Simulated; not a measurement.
Sg4+, 102 electrons, occupied as [Rn] 5f14 6d2.

Calculated with a radial shooting solver on a logarithmic mesh with Libxc functionals: scalar-relativistic Kohn-Sham, SCAN, spin-polarised, spherical densities, finite nucleus; open shells are filled with parallel spins first (spin-orbit coupling, left out, can overturn this in heavy ions); meta-GGA in the generalised Kohn-Sham scheme; Fermi nuclear charge, rms radius 5.97 fm (estimated from 0.836 A^(1/3) + 0.57 fm).

Energy parts (hartree):
part                        energy
total                  -40457.2554
kinetic                 51258.9565
electron-nucleus      -105621.7333
Hartree                 14519.7044
exchange-correlation     -614.1830

Orbitals (lengths in bohr, moments of r in powers of bohr; r(max) is where P^2 peaks):
[
 {"orbital": "1s down", "occ.": "1", "eigenvalue (hartree)": "-6096.886", "r(max)": "0.006074"},
 {"orbital": "1s up", "occ.": "1", "eigenvalue (hartree)": "-6096.886", "r(max)": "0.006074"},
 {"orbital": "2s up", "occ.": "1", "eigenvalue (hartree)": "-1211.312", "r(max)": "0.03811"},
 {"orbital": "2s down", "occ.": "1", "eigenvalue (hartree)": "-1211.311", "r(max)": "0.03811"},
 {"orbital": "2p up", "occ.": "3", "eigenvalue (hartree)": "-944.2705", "r(max)": "0.03431"},
 {"orbital": "2p down", "occ.": "3", "eigenvalue (hartree)": "-944.2689", "r(max)": "0.03431"},
 {"orbital": "3s up", "occ.": "1", "eigenvalue (hartree)": "-321.1050", "r(max)": "0.1093"},
 {"orbital": "3s down", "occ.": "1", "eigenvalue (hartree)": "-321.1046", "r(max)": "0.1093"},
 {"orbital": "3p up", "occ.": "3", "eigenvalue (hartree)": "-249.0186", "r(max)": "0.1160"},
 {"orbital": "3p down", "occ.": "3", "eigenvalue (hartree)": "-249.0181", "r(max)": "0.1160"},
 {"orbital": "3d up", "occ.": "5", "eigenvalue (hartree)": "-199.8201", "r(max)": "0.09583"},
 {"orbital": "3d down", "occ.": "5", "eigenvalue (hartree)": "-199.8188", "r(max)": "0.09583"},
 {"orbital": "4s up", "occ.": "1", "eigenvalue (hartree)": "-90.03046", "r(max)": "0.2424"},
 {"orbital": "4s down", "occ.": "1", "eigenvalue (hartree)": "-90.02825", "r(max)": "0.2424"},
 {"orbital": "4p up", "occ.": "3", "eigenvalue (hartree)": "-66.59735", "r(max)": "0.2664"},
 {"orbital": "4p down", "occ.": "3", "eigenvalue (hartree)": "-66.59576", "r(max)": "0.2664"},
 {"orbital": "4d up", "occ.": "5", "eigenvalue (hartree)": "-47.76149", "r(max)": "0.2690"},
 {"orbital": "4d down", "occ.": "5", "eigenvalue (hartree)": "-47.75950", "r(max)": "0.2690"},
 {"orbital": "4f up", "occ.": "7", "eigenvalue (hartree)": "-29.52245", "r(max)": "0.2285"},
 {"orbital": "4f down", "occ.": "7", "eigenvalue (hartree)": "-29.52041", "r(max)": "0.2285"},
 {"orbital": "5s up", "occ.": "1", "eigenvalue (hartree)": "-22.99825", "r(max)": "0.4878"},
 {"orbital": "5s down", "occ.": "1", "eigenvalue (hartree)": "-22.99116", "r(max)": "0.4878"},
 {"orbital": "5p up", "occ.": "3", "eigenvalue (hartree)": "-15.37708", "r(max)": "0.5521"},
 {"orbital": "5p down", "occ.": "3", "eigenvalue (hartree)": "-15.37226", "r(max)": "0.5522"},
 {"orbital": "5d up", "occ.": "5", "eigenvalue (hartree)": "-8.70538", "r(max)": "0.6097"},
 {"orbital": "5d down", "occ.": "5", "eigenvalue (hartree)": "-8.70170", "r(max)": "0.6099"},
 {"orbital": "6s up", "occ.": "1", "eigenvalue (hartree)": "-4.80918", "r(max)": "1.002"},
 {"orbital": "6s down", "occ.": "1", "eigenvalue (hartree)": "-4.78542", "r(max)": "1.001"},
 {"orbital": "6p up", "occ.": "3", "eigenvalue (hartree)": "-2.97865", "r(max)": "1.217"},
 {"orbital": "6p down", "occ.": "3", "eigenvalue (hartree)": "-2.93604", "r(max)": "1.213"},
 {"orbital": "5f up", "occ.": "7", "eigenvalue (hartree)": "-2.60623", "r(max)": "0.7016"},
 {"orbital": "5f down", "occ.": "7", "eigenvalue (hartree)": "-2.59472", "r(max)": "0.7010"},
 {"orbital": "6d up", "occ.": "2", "eigenvalue (hartree)": "-1.51528", "r(max)": "1.624"}
]

The highest occupied level is 6d up at -41.233 eV. For comparison, the ionisation energy in NIST's Atomic Spectra Database is 47.2 eV (semi-empirical). In exact Kohn-Sham theory the highest level is minus the ionisation energy, but local and semilocal functionals leave it too shallow, through self-interaction and a potential that decays too fast; potentials with the right tail come closer. Spin moment in Bohr magnetons: 2. Summed over all electrons, <r^2> = 45.81 bohr^2, which gives a Langevin (diamagnetic) susceptibility term of -36.3 x 10^-6 cm^3/mol. The electron density at the nucleus is 2.34e+07 e/bohr^3 (large components only). The density falls to 0.001 e/bohr^3 at r = 3.34 bohr. The spin density at the nucleus is -62.79 e/bohr^3 (1s -0.64, 2s -1.11, 3s 0.46, 4s 5.73, 5s 2.83, 6s -70.06).

Empty levels of this run are not shown, since the potential may be unsettled where no density lies.

Cost: the calculation behind this took 0.32 s (wall time) on one thread (processor not recorded).
